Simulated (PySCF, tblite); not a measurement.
Isomers of C7H11P, one GFN2-xTB conformer each. Single-point energies are computed at PBE0/pcSseg-1 (PySCF, gas phase, no added dispersion term), electronic only.

```
          SMILES  GFN2-xTB relative energy (kcal/mol)
C=CC1=C(C(C)C)P1                                 28.2
    CCP1C=CCC=C1                                  0.0
  C#CP(CC)C(=C)C                                 36.9
    C#CCP(C=C)CC                                 39.7
 CC=P1(C)C=CC=C1                                 35.8
```

Conformers: `[CH2:1]=[CH:2][C:3]1=[C:4]([CH:5]([CH3:6])[CH3:7])[PH:8]1` with C1–C2–C3–C4 -174°, C3–C4–C5–C6 -1°; `[CH3:1][CH2:2][P:3]1[CH:4]=[CH:5][CH2:6][CH:7]=[CH:8]1` with C1–C2–P3–C4 -49°, C2–P3–C4–C5 132°, C4–C5–C6–C7 -31°, C5–C6–C7–C8 32°, C2–P3–C8–C7 -132°; `[CH:1]#[C:2][P:3]([CH2:4][CH3:5])[C:6](=[CH2:7])[CH3:8]` with C2–P3–C4–C5 69°, C2–P3–C6–C7 -4°; `[CH:1]#[C:2][CH2:3][P:4]([CH:5]=[CH2:6])[CH2:7][CH3:8]` with C2–C3–P4–C5 -165°, C3–P4–C5–C6 -126°, C3–P4–C7–C8 -171°.

**Question.** What does PBE0/pcSseg-1 give for the same structures?

**Answer.** 
```
          SMILES  PBE0/pcSseg-1 E (Eh)  PBE0/pcSseg-1 (kcal/mol)  GFN2-xTB (kcal/mol)  point group
    CCP1C=CCC=C1            -614.16882                       0.0                  0.0           Cs
C=CC1=C(C(C)C)P1            -614.12176                      29.5                 28.2           C1
  C#CP(CC)C(=C)C            -614.10939                      37.3                 36.9           C1
    C#CCP(C=C)CC            -614.10415                      40.6                 39.7           C1
 CC=P1(C)C=CC=C1            -614.10325                      41.1                 35.8           C1
```

Both levels put the same isomer lowest; measured from each level's own lowest isomer, the values differ by up to 5.3 kcal/mol (CC=P1(C)C=CC=C1: 35.8 against 41.1). Neighbours under 2.5 kcal/mol apart (C#CCP(C=C)CC and CC=P1(C)C=CC=C1) can change places with a better method, another conformer or zero-point energy.

**Question.** Which frontier levels, dipoles and rotational constants go with these structures?

**Answer.** 
```
          SMILES  HOMO (eV, PBE0/pcSseg-1)  LUMO (eV)  dipole (D)      A, B, C (MHz)
    CCP1C=CCC=C1                     -6.11       0.06        1.33   2862, 1366, 1261
C=CC1=C(C(C)C)P1                     -6.25      -1.11        1.97  2480, 1141, 835.0
  C#CP(CC)C(=C)C                     -6.66      -0.14        1.26  2129, 1418, 974.8
    C#CCP(C=C)CC                     -6.88      -0.41        1.45  2396, 1141, 837.3
 CC=P1(C)C=CC=C1                     -4.93      -1.88        2.42   3107, 1247, 1218
```

**Question.** What happens when harmonic zero-point energies from GFN2-xTB frequencies are added?

**Answer.** 
```tsv
SMILES	ZPE (kcal/mol)	electronic (kcal/mol)	with ZPE (kcal/mol)
CCP1C=CCC=C1	98.7	0.0	0.0
C=CC1=C(C(C)C)P1	96.5	29.5	27.3
C#CP(CC)C(=C)C	96.2	37.3	34.7
C#CCP(C=C)CC	95.6	40.6	37.5
CC=P1(C)C=CC=C1	95.9	41.1	38.3
```

The zero-point energies span 3.1 kcal/mol. The order is unchanged.

Wall times with 19 atoms in the input, where recorded: PBE0/pcSseg-1 NMR shielding in PySCF (5 runs), 30 s to 1.7 min each. They ran on one thread of Arm Neoverse V1 or Arm Neoverse V2 (where recorded). Each time covers all that its run computed. Some hosts were shared with other jobs, which can slow a run.
